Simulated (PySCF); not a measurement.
The vertical singlet excitations below were computed for one of the candidates. Method: TDDFT PBE0/def2-SVPD, vertical, gas phase, core orbitals frozen in the response in PySCF 2.14.0, density-fitted response routines. Geometries: GFN2-xTB, one conformer each.

```json
{"state": "S1", "E (eV)": "5.47", "f": "0.170"}
{"state": "S2", "E (eV)": "5.96", "f": "0.0043"}
{"state": "S3", "E (eV)": "6.01", "f": "0.0070"}
{"state": "S4", "E (eV)": "6.42", "f": "0.0024"}
{"state": "S5", "E (eV)": "6.64", "f": "0.465"}
{"state": "S6", "E (eV)": "7.09", "f": "0.0019"}
```

Orbital energies (eV): HOMO-3 -9.97, HOMO-2 -9.14, HOMO-1 -8.34, HOMO -7.42, LUMO -1.43, LUMO+1 -0.14, LUMO+2 0.45.

Question: Which candidate is it?
A. `O=C1OCCC=C1[SiH2]F`
B. `C1([SiH2]F)C(OCOC=1)=O`
C. `FC(F)=C(F)c1ccon1`

Answer: C. Its S1, at 5.47 eV, is the highest among the candidates; the nearest of the others has S1 at 4.97 eV. S1 is HOMO→LUMO (85%). Löwdin shares by element: HOMO carbon 44% or more, nitrogen 14%, fluorine 8% or more (atoms not listed hold the other 34%); LUMO carbon 29% or more, nitrogen 23%, oxygen 13% (atoms not listed hold the other 35%). At the same level the other candidates give, for their lowest levels:
- `O=C1OCCC=C1[SiH2]F`: 4.68 eV (f 0.002); 5.82 eV (f 0.050); 5.87 eV (f 0.010); 6.24 eV (f 0.232); 6.95 eV (f 0.009); T1 3.74 eV; HOMO -8.21, LUMO -1.84 eV
- `O=C1OCOC=C1[SiH2]F`: 4.97 eV (f 0.000); 5.45 eV (f 0.133); 6.52 eV (f 0.083); 6.60 eV (f 0.011); 6.89 eV (f 0.001); T1 3.69 eV; HOMO -8.06, LUMO -1.80 eV

Conformer computed: `[F:1][C:2]([F:3])=[C:4]([F:5])[c:6]1[cH:7][cH:8][o:9][n:10]1`: C2–C4–C6–C7 180°.
Triplets come from the Tamm–Dancoff approximation.

Run times: 3 timed runs behind this (TDDFT PBE0/def2-SVPD; inputs of 12 to 16 atoms) needed 41 to 98 s of wall time each, on one thread of various Arm Neoverse and Intel Xeon processors. The hosts were shared with other jobs, which can slow a run.
